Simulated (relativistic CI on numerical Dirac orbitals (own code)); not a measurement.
Radial Dirac CI calculation of Cm52+.

Command:

```sh
python run_levels.py task.json out
```

Input:

```
atom Cm  Z=96  charge=52  electrons=44
nucleus A=247  rms_radius_fm=5.8153
hamiltonian dirac-coulomb  breit=on  qed=on  c_scale=1
orbitals kli  potential=per-configuration
slater_scale 1
correlation none
mixing on
grid step=0.0125 r_max=2.8
scf mixing=0.9 start=green max_iterations=150 tolerance=2e-08 node_fill=0.05
configurations
  [Kr] 4d8
  [Kr] 4d7 4f
end
```

Output:

```
SCF 1: [Kr] 4d8
 iter      energy (Ha)   residual   last orbital (Ha)
    1    -29048.010872   8.60e+00   -181.20322
    2    -29394.963150   5.37e-01   -114.88646
    3    -29396.731812   4.34e-02   -115.46554
    4    -29396.738423   1.87e-03   -115.04629
    5    -29396.738407   6.40e-05   -115.05920
    6    -29396.738407   3.45e-06   -115.05962
    7    -29396.738407   9.78e-09   -115.05960
SCF 2: [Kr] 4d7 4f
 iter      energy (Ha)   residual   last orbital (Ha)
    1    -29032.233051   8.59e+00   -172.82177
    2    -29381.994142   5.45e-01   -103.00915
    3    -29383.905479   4.71e-02   -103.41711
    4    -29383.913191   1.97e-03   -102.95479
    5    -29383.913181   8.85e-05   -102.97003
    6    -29383.913180   5.99e-06   -102.97082
    7    -29383.913181   1.07e-07   -102.97078
    8    -29383.913181   1.09e-10   -102.97078
orbital energies (Ha): 3p3/2 -270.8356  3d3/2 -249.9559  3d5/2 -241.7302  4s -146.3442  4p1/2 -140.2296  4p3/2 -127.0663  4d3/2 -117.6656  4d5/2 -115.0596
configuration averages (Ha): Dirac-Coulomb, Breit, QED
  4d8                         -29396.738407   42.990449   31.213346
  4d7 4f                      -29383.913181   42.918658   31.211014
levels: no., configuration, term, J, E (cm-1), weight
   1 4d8                    3F   4                0.0  0.84
   2 4d8                    1D   2            41668.3  0.48
   3 4d8                    1S   0           139644.6  0.53
   4 4d8                    3F   3           543043.4  1.00
   5 4d8                    3P   2           588549.7  0.51
   6 4d8                    3P   1           609280.5  1.00
   7 4d8                    1G   4           613816.7  0.84
   8 4d8                    3F   2          1122020.2  0.63
   9 4d8                    3P   0          1237246.1  0.53
  10 4d7 4f                 3G*  4          2374772.7  0.29
  11 4d7 4f                 5G*  5          2390670.5  0.28
  12 4d7 4f                 3P*  2          2406937.5  0.26
  13 4d7 4f                 3F*  3          2410220.1  0.23
  14 4d7 4f                 3H*  6          2418676.8  0.25
lowest total energy -29324.690429 Ha
end: converged
```

Against the reference input this run has: SCF mixing 0.9. The reference run ends at -29324.690429 Ha with Breit and QED terms. The change (SCF mixing 0.9) leaves the energy and the levels as they were.
